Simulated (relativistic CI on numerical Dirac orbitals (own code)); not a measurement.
**Line list: Electric-dipole lines, Db⁵⁶⁺**

These numbers are calculated, not measured: Dirac-Coulomb-Breit CI, separate exchange-only KLI orbitals for each configuration, a model potential for QED, unscaled Slater integrals (own radial code, finite nucleus).

Configurations in the expansion (outside the closed core [Ar] 3d10): 4s²4p⁶4d¹⁰4f³, 4s²4p⁶4d⁹4f⁴, 4s²4p⁵4d¹⁰4f⁴, 4s²4p⁶4d¹⁰4f²5s, 4s²4p⁶4d¹⁰4f²5p, 4s²4p⁴4d¹⁰4f⁵, 4s²4p⁶4d¹⁰4f5s², 4s4p⁶4d¹⁰4f⁴, 4s²4p⁶4d⁹4f³5s, 4s²4p⁶4d¹⁰4f5s5p, 4s²4p⁶4d¹⁰4f²5d, 4s²4p⁶4d⁹4f²5s², 4s²4p⁶4d¹⁰4f5s5d, 4s²4p⁶4d¹⁰4f5p², 4s²4p⁶4d⁹4f³5p, 4s²4p⁶4d¹⁰4f²5f, 4p⁶4d¹⁰4f⁵, 4s²4p⁶4d¹⁰4f²5g, 4s²4p⁶4d¹⁰4f5p5d, 4s²4p⁶4d¹⁰4f²6s, 4s²4p⁵4d¹⁰4f³5s, 4s²4p⁵4d¹⁰4f²5s², 4s²4p⁶4d¹⁰4f5d², 4s²4p⁶4d¹⁰4f²6p, 4s²4p⁶4d¹⁰4f²6d, 4s²4p⁶4d¹⁰4f²6g, 4s4p⁶4d¹⁰4f²5s², 4s²4p⁶4d¹⁰4f²7s, 4p⁶4d¹⁰4f⁴5s. Levels of other configurations are missing.

```tsv
λ vac (Å)	Lower	Upper	A (s⁻¹)	log gf	S velocity/length
27.734	4s²4p⁶4d¹⁰4f³ ²D°3/2 [2]	4s²4p⁶4d⁹4f⁴ ²D3/2 [294]	1.38e+12	-0.20	0.67
27.902	4s²4p⁶4d¹⁰4f³ ²D°3/2 [2]	4s²4p⁶4d⁹4f⁴ ²F5/2 [281]	7.30e+11	-0.29	0.68
28.072	4s²4p⁶4d¹⁰4f³ ⁴I°11/2 [4]	4s²4p⁶4d⁹4f⁴ ²H11/2 [382]	5.28e+11	-0.13	0.68
28.083	4s²4p⁶4d¹⁰4f³ ⁴I°9/2 [1]	4s²4p⁶4d⁹4f⁴ ⁴K11/2 [220]	3.90e+12	0.74	0.68
28.122	4s²4p⁶4d¹⁰4f³ ⁴G°5/2 [3]	4s²4p⁶4d⁹4f⁴ ²D3/2 [294]	1.11e+12	-0.28	0.66
28.127	4s²4p⁶4d¹⁰4f³ ⁴I°11/2 [4]	4s²4p⁶4d⁹4f⁴ ⁴K13/2 [374]	7.96e+11	0.12	0.68
28.242	4s²4p⁶4d¹⁰4f³ ⁴G°5/2 [3]	4s²4p⁶4d⁹4f⁴ ⁴H7/2 [286]	1.83e+12	0.24	0.68
28.251	4s²4p⁶4d¹⁰4f³ ²G°9/2 [5]	4s²4p⁶4d⁹4f⁴ ²G9/2 [392]	5.40e+11	-0.19	0.68
28.256	4s²4p⁶4d¹⁰4f³ ⁴G°5/2 [3]	4s²4p⁶4d⁹4f⁴ ²G7/2 [284]	4.90e+11	-0.33	0.67
28.263	4s²4p⁶4d¹⁰4f³ ²G°9/2 [5]	4s²4p⁶4d⁹4f⁴ ²I11/2 [390]	3.81e+11	-0.26	0.68
28.295	4s²4p⁶4d¹⁰4f³ ⁴G°5/2 [3]	4s²4p⁶4d⁹4f⁴ ²F5/2 [281]	1.15e+12	-0.08	0.67
28.382	4s²4p⁶4d¹⁰4f³ ²G°9/2 [5]	4s²4p⁶4d⁹4f⁴ ²H11/2 [382]	8.45e+11	0.09	0.68
28.472	4s²4p⁶4d¹⁰4f³ ²G°7/2 [8]	4s²4p⁶4d⁹4f⁴ ⁴G7/2 [399]	8.66e+11	-0.07	0.67
28.521	4s²4p⁶4d¹⁰4f³ ²G°7/2 [8]	4s²4p⁶4d⁹4f⁴ ²G9/2 [392]	6.83e+11	-0.08	0.68
28.542	4s²4p⁶4d¹⁰4f³ ²K°13/2 [6]	4s²4p⁶4d⁹4f⁴ ²L15/2 [385]	1.15e+12	0.35	0.68
28.664	4s²4p⁶4d¹⁰4f³ ²K°13/2 [6]	4s²4p⁶4d⁹4f⁴ ⁴K13/2 [374]	7.24e+11	0.10	0.68
28.739	4s²4p⁶4d¹⁰4f³ ⁴I°9/2 [1]	4s²4p⁶4d⁹4f⁴ ⁴I9/2 [151]	1.61e+12	0.30	0.67
28.830	4s²4p⁶4d¹⁰4f³ ²L°15/2 [10]	4s²4p⁶4d⁹4f⁴ ²L15/2 [385]	1.10e+12	0.34	0.68
28.870	4s²4p⁶4d¹⁰4f³ ²D°3/2 [2]	4s²4p⁶4d⁹4f⁴ ⁴G5/2 [204]	5.37e+11	-0.40	0.68
28.890	4s²4p⁶4d¹⁰4f³ ²K°13/2 [6]	4s²4p⁶4d⁹4f⁴ ²I13/2 [353]	4.88e+11	-0.07	0.67
28.907	4s²4p⁶4d¹⁰4f³ ²L°15/2 [10]	4s²4p⁶4d⁹4f⁴ ²M17/2 [379]	1.58e+12	0.55	0.68
28.923	4s²4p⁶4d¹⁰4f³ ²G°9/2 [5]	4s²4p⁶4d⁹4f⁴ ⁴H7/2 [324]	9.13e+11	-0.04	0.67
28.941	4s²4p⁶4d¹⁰4f³ ⁴I°11/2 [4]	4s²4p⁶4d⁹4f⁴ ⁴G9/2 [297]	5.68e+11	-0.15	0.67
28.979	4s²4p⁶4d¹⁰4f³ ²K°13/2 [6]	4s²4p⁶4d⁹4f⁴ ⁴H11/2 [342]	6.13e+11	-0.03	0.67
29.003	4s²4p⁶4d¹⁰4f³ ⁴I°9/2 [1]	4s²4p⁶4d⁹4f⁴ ⁴G7/2 [133]	7.89e+11	-0.10	0.67
29.062	4s²4p⁶4d¹⁰4f³ ²G°7/2 [8]	4s²4p⁶4d⁹4f⁴ ⁴F5/2 [338]	9.34e+11	-0.15	0.67
29.067	4s²4p⁶4d¹⁰4f³ ⁴I°9/2 [1]	4s²4p⁶4d⁹4f⁴ ²F7/2 [130]	3.37e+11	-0.47	0.66
29.161	4s²4p⁶4d¹⁰4f³ ²K°13/2 [6]	4s²4p⁶4d⁹4f⁴ ²K15/2 [323]	5.27e+11	0.03	0.67
29.203	4s²4p⁶4d¹⁰4f³ ⁴I°11/2 [4]	4s²4p⁶4d⁹4f⁴ ²I13/2 [276]	7.89e+11	0.15	0.67
29.258	4s²4p⁶4d¹⁰4f³ ⁴I°11/2 [4]	4s²4p⁶4d⁹4f⁴ ²H11/2 [275]	3.03e+11	-0.33	0.66
```

Terms are leading LS components. Brackets give the number of a level in order of energy, since labels repeat. The list gives strong lines, with weight on those to low levels, among the lowest 400 of 9933 levels, so that lines to higher ones, which can be the strongest, are missing. Levels whose partners in the same complex of configurations lie outside the list can be far off, and so can their lines. Rates are taken at the computed energies, electric ones in the length gauge. A velocity-to-length ratio far from 1 marks an uncertain rate.

At this charge energies of transitions that change n are usually good to better than 1 %, and those within a shell (Δn = 0) to a few per cent.

LS names give the leading component of a level, which can be under half, so a name can repeat, a term be missing and a line seem to break the LS rules.

Timing: the run behind this took 28 s (wall time) on one thread (processor not recorded).
